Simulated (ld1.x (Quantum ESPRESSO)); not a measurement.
**calcium (Ca): TM pseudisation with LDA (PZ), scalar-relativistic reference atom.**

| Property | Result |
| --- | --- |
| Element | Ca |
| Generator | ld1.x (Quantum ESPRESSO) 7.5 |
| Type | norm-conserving Troullier–Martins (Kleinman–Bylander form) |
| Functional | LDA (PZ) |
| Relativity | scalar-relativistic |
| Frozen core | [Ne] |
| Valence charge | 10 |
| Reference configuration | 3s2 3p6 3d0 4s2 4p0 |
| Partial waves | 3s (bound): rc 1.00 bohr; 3p (bound): rc 1.80 bohr; 3d (bound, empty): rc 3.15 bohr |
| Local potential | all-electron potential smoothed inside 2.70 bohr (lloc = -1) |
| Core correction | a·sin(br)/r model core inside 0.50 bohr |

Occupied shells without a wave of their own: 4s. They enter only through the test configuration that unscreens the potential, and ld1.x also counts them in the model core charge.

All-electron outer shells of the reference configuration (LDA (PZ), scalar-relativistic, ld1.x):

```json
{"shell": "2s", "level (eV)": "-413.12", "outermost node (bohr)": "0.10", "outermost maximum (bohr)": "0.30"}
{"shell": "2p", "level (eV)": "-334.59", "outermost node (bohr)": "–", "outermost maximum (bohr)": "0.25"}
{"shell": "3s", "level (eV)": "-46.82", "outermost node (bohr)": "0.45", "outermost maximum (bohr)": "0.99"}
{"shell": "3p", "level (eV)": "-27.98", "outermost node (bohr)": "0.42", "outermost maximum (bohr)": "1.04"}
{"shell": "4s", "level (eV)": "-3.87", "outermost node (bohr)": "1.43", "outermost maximum (bohr)": "3.33"}
{"shell": "3d", "level (eV)": "-2.13", "outermost node (bohr)": "–", "outermost maximum (bohr)": "1.29"}
{"shell": "4p", "level (eV)": "-1.44", "outermost node (bohr)": "1.63", "outermost maximum (bohr)": "4.39"}
```

Does the generator finish with these settings?

Yes, a potential is produced.

Estimate the cutoffs (Ry, on a coarse ladder) from which the occupation-weighted sum of valence levels, in a spherical-Bessel basis at the reference potential, stays within 10 and 1 mRy of its value at 400 Ry.

90 Ry and 140 Ry.

What does a ghost test show?

No extra level below or beside the all-electron valence levels (s, p, d, f tested).

Which valence shell sets the plane-wave cutoff?

3s: its level needs 120 Ry to come within 1 mRy, against 35 Ry for 4s.

Tests: 3s2 3p6 3d0 4s1 4p0; 3s2 3p6 3d0 4s0 4p0; 3s2 3p6 3d0 4s1.5 4p0; 3s2 3p5 3d0 4s2 4p0; 3s2 3p6 3d0 4s1 4p1; 3s2 3p6 3d0 4s0 4p1; 3s2 3p6 3d0.5 4s1.5 4p0. Which has the largest error in its energy relative to the reference configuration, and how large is it?

3s2 3p6 3d0 4s0 4p1, with +204 meV (all-electron minus pseudo) on +9.58 eV.

ld1.x takes every shell without a wave as core, so the model core holds the 4s electrons as well and exchange and correlation see them twice. This cancels in the reference configuration, but the file is broken for other ones, and its errors say nothing about a proper core correction.

The run behind this took 1.3 s of wall time on one thread (processor not recorded).
